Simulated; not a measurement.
B3LYP has the VWN-RPA correlation part, as in Gaussian. 

Cartesian coordinates (Å):
```xyz
40

B      0.0235     1.4587    -0.7294
B     -0.0248    -1.4550     0.7306
B     -1.6305     1.3394    -0.6360
B     -1.6694    -1.3379     0.5268
B      1.6681     1.3386    -0.5314
B      1.6296    -1.3373     0.6370
B     -2.5052     0.0005    -0.0852
B      2.5032     0.0002     0.0791
B     -0.7945     2.7664     0.0032
B      0.7940     2.7671     0.0526
B     -0.7934    -2.7698    -0.0427
B      0.7946    -2.7708     0.0131
B     -3.2969     1.3965    -0.7064
B     -3.3373    -1.3953     0.4797
B      3.3351     1.3939    -0.4943
B      3.2973    -1.3937     0.7012
B     -2.4588     2.8297    -0.2381
B     -2.4689    -2.8323     0.0885
B      2.4708     2.8290    -0.0834
B      2.4579    -2.8321     0.2549
B     -4.3369     0.0014    -0.1487
B      4.3348     0.0005     0.1360
B     -0.0061     4.2592     0.2147
B      0.0070    -4.2632    -0.2043
B     -1.6623     4.3390     0.0879
B      1.6549     4.3384     0.1903
B     -1.6544    -4.3407    -0.1859
B      1.6631    -4.3412    -0.0714
B     -4.1715     2.9754    -0.0038
B     -4.1599    -2.9716    -0.2753
B      4.1651     2.9759     0.2594
B      4.1695    -2.9732     0.0080
B     -4.7764     1.5253     0.1577
B     -4.7538    -1.5224    -0.4855
B      4.7548     1.5253     0.4654
B      4.7752    -1.5241    -0.1667
B     -3.2335     4.2690     0.0270
B     -3.2264    -4.2687    -0.2376
B      3.2271     4.2690     0.2281
B      3.2351    -4.2697    -0.0150
```
Charge -1, spin multiplicity 2.

**Question.** Predict the highest occupied spin orbital and total energy from B3LYP-D3(BJ)/def2-SVPD // PBE0-D3(BJ)/def2-SVP.

**Answer.** 
| Property | Result |
|---|---|
| highest occupied spin orbital | -2.61 eV |
| total energy | -993.1673 Ha |
